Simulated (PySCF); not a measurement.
# How methods differ on the ionisation energy of Ra⁶⁴⁺

Ra⁶⁴⁺ [Ar] 3d6 [3d3/2^4 3d5/2^2, M_J = 4] → Ra⁶⁵⁺ [Ar] 3d5 [3d3/2^4 3d5/2^1, M_J = 5/2], as a difference of total energies. Calculation: PySCF 2.14, in an uncontracted even-tempered set (15 s from 21 bohr⁻², ratio 2.8; 13 p from 28 bohr⁻², ratio 2.8; 8 d from 28 bohr⁻², ratio 2.8; 3 f from 93 bohr⁻², ratio 3); the two-component X2C-1e Hamiltonian. Correlated levels: [Ne] frozen; the 72 highest virtual spinors dropped. "Screened" scales the spin-orbit matrix elements by Boettger's factors to mimic the two-electron term; Breit and QED terms are absent.

```csv
method,ionisation energy (eV)
GHF (spin-free),7266.8
GMP2 (spin-free),7267.8
GHF (screened spin-orbit),7224.9
GMP2 (screened spin-orbit),7224.6
```

Breit and QED terms and the two-electron picture change are absent.

The spin-free rows relax to the high-spin LS determinant and lack the spin-orbit shift.

The labels give the starting determinants; with spin-orbit coupling the two ends relaxed to ⟨J²⟩ = 20.00, ⟨L²⟩ = 13.72, ⟨S²⟩ = 2.75 and ⟨J²⟩ = 8.75, ⟨L²⟩ = 7.11, ⟨S²⟩ = 2.65.

For comparison: 7222 ± 24 eV (theoretical estimate listed by NIST; NIST Atomic Spectra Database, ionization energies).
